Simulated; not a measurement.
Values are calculated unless marked as measured or tabulated.
The tungsten ion W3+, 71 electrons, occupied as [Xe] 4f14 5d2.5 5f0.5 (fractional occupations, a model configuration).

Code: a radial shooting solver on a logarithmic mesh with Libxc functionals. Model: scalar-relativistic Kohn-Sham, exchange-only r2SCAN, spin-polarised, spherical densities, finite nucleus; open shells are filled with parallel spins first (spin-orbit coupling, left out, can overturn this in heavy ions); meta-GGA in the generalised Kohn-Sham scheme; Fermi nuclear charge, rms radius 5.3658 fm.

Energy parts (eV):
| part | energy |
|---|---|
| total | -439061.57 |
| kinetic | 483767.75 |
| electron-nucleus | -1083428.89 |
| Hartree | 169250.69 |
| exchange | -8651.12 |

Orbitals (lengths in bohr, moments of r in powers of bohr; <r^-3> diverges for s and p1/2; r(90%) holds 90 % of the orbital's charge):
| orbital | occ. | eigenvalue (eV) | <r> | <r^2> | r(90%) | <r^-3> |
|---|---|---|---|---|---|---|
| 1s down | 1 | -69596.02 | 0.01835 | 0.0004632 | 0.0334 | - |
| 1s up | 1 | -69596.00 | 0.01835 | 0.0004632 | 0.0334 | - |
| 2s up | 1 | -12065.35 | 0.07756 | 0.007119 | 0.120 | - |
| 2s down | 1 | -12065.14 | 0.07755 | 0.007119 | 0.120 | - |
| 2p up | 3 | -10553.66 | 0.06944 | 0.005893 | 0.113 | 19760 |
| 2p down | 3 | -10553.51 | 0.06944 | 0.005893 | 0.113 | 19760 |
| 3s down | 1 | -2813.238 | 0.2008 | 0.04612 | 0.294 | - |
| 3s up | 1 | -2813.235 | 0.2008 | 0.04612 | 0.294 | - |
| 3p up | 3 | -2363.286 | 0.2011 | 0.04692 | 0.301 | 4420 |
| 3p down | 3 | -2363.273 | 0.2011 | 0.04692 | 0.301 | 4420 |
| 3d up | 5 | -1844.664 | 0.1824 | 0.03899 | 0.283 | 565.6 |
| 3d down | 5 | -1844.561 | 0.1824 | 0.03900 | 0.283 | 565.6 |
| 4s up | 1 | -611.7322 | 0.4496 | 0.2281 | 0.645 | - |
| 4s down | 1 | -611.5966 | 0.4497 | 0.2282 | 0.645 | - |
| 4p up | 3 | -463.3358 | 0.4777 | 0.2595 | 0.694 | 1021 |
| 4p down | 3 | -463.2209 | 0.4778 | 0.2596 | 0.694 | 1020 |
| 4d up | 5 | -274.1045 | 0.5114 | 0.3030 | 0.766 | 112.1 |
| 4d down | 5 | -273.9561 | 0.5112 | 0.3028 | 0.766 | 112.1 |
| 5s up | 1 | -112.9021 | 1.071 | 1.287 | 1.54 | - |
| 5s down | 1 | -111.2170 | 1.062 | 1.265 | 1.52 | - |
| 5p up | 3 | -76.2931 | 1.237 | 1.727 | 1.80 | 147.1 |
| 5p down | 3 | -73.8947 | 1.221 | 1.682 | 1.77 | 152.9 |
| 4f up | 7 | -64.8457 | 0.6078 | 0.4638 | 1.01 | 19.02 |
| 4f down | 7 | -64.4582 | 0.6025 | 0.4533 | 0.995 | 19.17 |
| 5d up | 2.5 | -33.8001 | 1.715 | 3.391 | 2.59 | 9.219 |
| 5d down | 0 | -30.1033 | 1.689 | 3.308 | 2.57 | 9.897 |
| 5f up | 0.5 | -10.7198 | 4.333 | 21.30 | 6.44 | 0.1878 |

The highest occupied level is 5f up at -10.720 eV. The configuration is held as typed, so some empty levels lie below it. The density falls to 0.001 e/bohr^3 at r = 3.78 bohr. The electron density at the nucleus is 1.515e+06 e/bohr^3 (large components only).

Timing: the calculation behind this took 0.26 s of wall time on one thread (processor not recorded).
